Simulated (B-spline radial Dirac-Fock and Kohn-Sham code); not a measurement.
Level of theory: multi-electron Dirac-Fock with separately optimised hole states, Breit and Lamb-shift corrections added in first order; a radial B-spline solver. Correlation energy is missing from these numbers.

Question: An atom or ion in its tabulated ground configuration has these computed binding energies (the last is its least bound level). Which is it?

```tsv
level	binding energy (eV)
2p3/2	13967.2
3p1/2	4935.5
3d3/2	4037.9
4s	2264.0
4p1/2	2136.0
4p3/2	2003.2
4d	1791.5
```

Answer: Hg³⁸⁺: Z = 80 with 42 electrons, [Kr] 4d6.

Question: An atom or ion in its tabulated ground configuration has these computed binding energies (the last is its least bound level). Which is it?

| level | binding energy (eV) |
| --- | --- |
| 1s | 123730.8 |
| 2s | 29413.2 |
| 2p1/2 | 28697.2 |
| 2p3/2 | 24801.6 |
| 3s | 11985.2 |

Answer: U⁸⁰⁺: Z = 92 with 12 electrons, [Ne] 3s2. The hydrogen-like estimate √(E/Ry) = 95.4 for the K level lies 3.4 above Z (screening lowers it, relativity raises it); the outermost level, at 11985.2 eV, points to the charge.

Question: An atom or ion in its tabulated ground configuration has these computed binding energies (the last is its least bound level). Which is it?

```tsv
level	binding energy (eV)
M3	3594.0
M5	3024.4
N1	1459.0
N3	1216.2
N4	1009.5
N5	987.3
N6,7	719.0
```

Answer: Tl²³⁺: Z = 81 with 58 electrons, [Kr] 4d10 4f12.

Question: Identify the element and charge state from the binding energies below (tabulated ground configuration; the least bound level is included).

| level | binding energy (eV) |
| --- | --- |
| 1s | 81694.8 |
| 2s | 18698.6 |
| 2p1/2 | 18160.8 |
| 2p3/2 | 16502.7 |
| 3s | 7584.2 |
| 3p | 7127.1 |

Answer: Ir⁶⁴⁺: Z = 77 with 13 electrons, [Ne] 3s2 3p1. The hydrogen-like estimate √(E/Ry) = 77.5 for the K level lies 0.5 above Z (screening lowers it, relativity raises it); the outermost level, at 7127.1 eV, points to the charge.
